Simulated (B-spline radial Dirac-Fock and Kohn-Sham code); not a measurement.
## X-ray scattering factor of Ca

System: neutral calcium, [Ar] 4s1 4p1 (not the ground configuration).

The computed values come from a radial finite-basis atomic code: Dirac-Fock orbitals of the configuration average with a finite nucleus. f₀ is the Fourier transform of the spherical electron density, S the Waller-Hartree incoherent function, and s = sin θ/λ. The electron scattering factor follows from the Mott-Bethe formula f_e = 0.023934 Å⁻¹·(Z − f₀)/s².

| s (Å⁻¹) | f₀ | S | f_e (Å) |
| --- | --- | --- | --- |
| 0 | 20.000 | 0.000 | – |
| 0.04 | 19.292 | 1.022 | 10.591 |
| 0.05 | 18.961 | 1.421 | 9.946 |
| 0.06 | 18.607 | 1.805 | 9.261 |
| 0.08 | 17.888 | 2.487 | 7.900 |
| 0.1 | 17.206 | 3.072 | 6.687 |
| 0.13 | 16.281 | 3.867 | 5.266 |
| 0.17 | 15.155 | 4.904 | 4.012 |
| 0.22 | 13.790 | 6.170 | 3.071 |
| 0.28 | 12.210 | 7.552 | 2.378 |
| 0.36 | 10.386 | 9.114 | 1.775 |
| 0.46 | 8.746 | 10.647 | 1.273 |
| 0.59 | 7.463 | 12.057 | 0.862 |
| 0.76 | 6.437 | 13.353 | 0.562 |
| 0.98 | 5.311 | 14.699 | 0.366 |
| 1.26 | 3.963 | 16.059 | 0.242 |
| 1.62 | 2.676 | 17.230 | 0.158 |
| 2.08 | 1.804 | 18.070 | 0.101 |
| 2.67 | 1.355 | 18.662 | 0.063 |
| 3.43 | 1.097 | 19.145 | 0.038 |
| 4.41 | 0.848 | 19.541 | 0.024 |
| 5.67 | 0.582 | 19.803 | 0.014 |
| 7.29 | 0.348 | 19.934 | 0.009 |

f₀ starts at the number of electrons, 20, and has fallen to half at s ≈ 0.38 Å⁻¹. The sum of ⟨r²⟩ over the electrons is 67.88 bohr². It fixes the forward electron scattering factor, f_e(0) = (a₀/3)Σ⟨r²⟩ = 11.974 Å.
